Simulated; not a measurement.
Consider the redistribution: `[AlH2][CH2][CH2][GeH3]` + `[CH3][In]([NH2])[TeH]` → `[CH3][In]([NH2])[GeH3]` + `[AlH2][CH2]C[TeH]`.

Computed with an electronic-structure code on PBE0-D4/def2-TZVP structures; ΔE is electronic, products minus reactants. CCSD(T)/CBS adds triple-zeta CCSD(T) − MP2 to the extrapolated MP2 energy (def2 sets, frozen cores). DFT in def2-TZVPP. B3LYP here is the variant with VWN-RPA as its local correlation; programs differ in this. Elements past krypton have def2 core potentials. For Ge, In, Te outer-core shells are correlated without core-valence functions, which leaves a few kJ/mol of doubt a bond. Scalar relativity is left out up to krypton. One conformer a species, not always the lowest.

```tsv
level	ΔE (kJ/mol)
B3LYP-D4	82.6
ωB97X-V	89.0
```

Q: What does CCSD(T)/CBS give? (An estimate is asked.)

A: the program gave: +89.4 kJ/mol. The listed levels differ from it by -6.8, -0.4 kJ/mol.

Largest T1 diagnostic among the species: 0.013.

In def2-TZVPP, CCSD(T) changes the Hartree–Fock value by −14.8 kJ/mol (the triples alone add −1.4 kJ/mol) and MP2 changes it by −9.6 kJ/mol. From PBE to PBE0 (25 % exact exchange), in def2-TZVPP and without D4, ΔE moves by +7.5 kJ/mol.

CCSD(T)/CBS has its own doubt, a few kJ/mol and more with outer-core shells, so smaller differences from it don't rank the levels.

Wall times of runs on species here (10 to 13 atoms): PBE0-D4/def2-TZVPP single point (4 runs), 2.6 to 9 s each on 2 to 4 threads, plus one NVIDIA H100 GPU for one of the runs; PBE0-D4/def2-TZVP vibrational analysis (3 runs), 91 s to 2.3 min each on 2 to 4 threads, plus one NVIDIA H100 GPU for 2 of the runs. They ran on various AMD EPYC and Arm Neoverse processors. The hosts and some GPUs were shared, and the program was a development build.
